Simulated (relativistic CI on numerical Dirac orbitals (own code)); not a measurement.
Computed by Dirac-Coulomb-Breit CI, separate exchange-only KLI orbitals for each configuration, QED by a radiative potential, unscaled Slater integrals (own radial code, finite nucleus).

Configurations in the expansion (outside the closed core [Ar] 3d10): 4s2 4p6 4d6, 4s2 4p6 4d5 4f, 4s2 4p5 4d7, 4s2 4p5 4d6 4f, 4s 4p6 4d7, 4s 4p6 4d6 4f, 4s2 4p6 4d5 5s, 4s2 4p6 4d4 4f 5s, 4s2 4p6 4d5 5d, 4s2 4p6 4d5 6s, 4s 4p6 4d6 5s, 4p6 4d8, 4p5 4d9, 4p5 4d8 4f, 4s2 4p6 4d4 5s2, 4s2 4p6 4d3 4f 5s2, 4s2 4p5 4d4 4f 5s2, 4s 4p6 4d4 4f 5s2. Double excitations out of closed p, d and f shells are left out; levels of such configurations are missing from the list, as are those of other unlisted configurations, and high levels can miss mixing partners.

At this charge energies of transitions that change n are usually good to better than 1 %, and those within a shell (Δn = 0) to a few per cent.

Outline of the computed level scheme of Lr LXII. Lowest level of each configuration: 4s2 4p6 4d6 3F_4 at 0.000 eV; 4s2 4p6 4d5 4f 3H°_4 at 329.119 eV; 4s2 4p5 4d7 5G°_6 at 382.906 eV.

Some strong electric-dipole decays among the lowest 45 levels: 4s2 4p6 4d5 4f 3G°_5 → 4s2 4p6 4d6 3F_4 (2.0e+11 s⁻¹); 4s2 4p6 4d5 4f 3D°_3 → 4s2 4p6 4d6 3P_2 (1.4e+11 s⁻¹); 4s2 4p6 4d5 4f 3D°_2 → 4s2 4p6 4d6 3P_2 (6.0e+10 s⁻¹); 4s2 4p6 4d5 4f 3F°_4 → 4s2 4p6 4d6 3F_4 (5.0e+10 s⁻¹); 4s2 4p6 4d5 4f 3D°_3 → 4s2 4p6 4d6 3F_4 (2.6e+10 s⁻¹); 4s2 4p6 4d5 4f 3H°_4 → 4s2 4p6 4d6 3F_4 (1.1e+10 s⁻¹).

LS names give the leading component of a level, which can be under half, so a name can repeat, a term be missing and a line seem to break the LS rules.

The run behind this needed 17 s on one thread of Arm Neoverse N1. The host was shared, so the time is rough.
